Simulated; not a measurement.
One change: `[CH3][Sn]([CH3])([CH3])[Cl]` becomes `[CH3][Sn]([CH3])([F])[Cl]`.

PBE0-D4/def2-TZVP geometries, multiplicity 1.

Elements past krypton have def2 core potentials.

| property | `[CH3][Sn]([CH3])([CH3])[Cl]` |
| --- | --- |
| HOMO–LUMO gap (PBE0/def2-TZVPP) / eV | 8.09 |
| LUMO energy (PBE0/def2-TZVPP) / eV | 0.20 |
| HOMO–LUMO gap (ωB97M-V/def2-TZVPP) / eV | 11.83 |
| HOMO energy (B3LYP/def2-TZVPP) / eV | -7.65 |
| HOMO energy (ωB97M-V/def2-TZVPP) / eV | -10.08 |
| HOMO energy (PBE/def2-TZVPP) / eV | -6.62 |

(1) Give the same properties after the change, and the shifts. (Estimate.)

## Answers

(1) Computed: 
```tsv
property	`[CH3][Sn]([CH3])([F])[Cl]`	shift
HOMO–LUMO gap (PBE0/def2-TZVPP) / eV	7.83	-0.26
LUMO energy (PBE0/def2-TZVPP) / eV	-0.61	-0.81
HOMO–LUMO gap (ωB97M-V/def2-TZVPP) / eV	11.85	0.02
HOMO energy (B3LYP/def2-TZVPP) / eV	-8.19	-0.54
HOMO energy (ωB97M-V/def2-TZVPP) / eV	-10.62	-0.54
HOMO energy (PBE/def2-TZVPP) / eV	-7.13	-0.51
```

With PBE0 the HOMO falls by 0.55 eV and the LUMO falls by 0.81 eV, so the gap narrows by about 0.26 eV. PBE moves the HOMO by -0.51 eV and ωB97M-V by -0.54 eV.

B3LYP here is the variant with VWN-RPA as its local correlation; programs differ in this.

Positive LUMOs are unbound, so they and the gaps depend on the basis.

Wall times of runs on species here (11 to 14 atoms): PBE0-D4/def2-TZVPP single point (2 runs), 5.5 to 14 s each on 2 threads, plus one NVIDIA H100 GPU for one of the runs; PBE0-D4/def2-TZVP vibrational analysis, 2.7 min on one NVIDIA H100 GPU, with 2 threads. The processor was AMD EPYC 7R13. The hosts and some GPUs were shared, so the times are rough. The program was a development build.
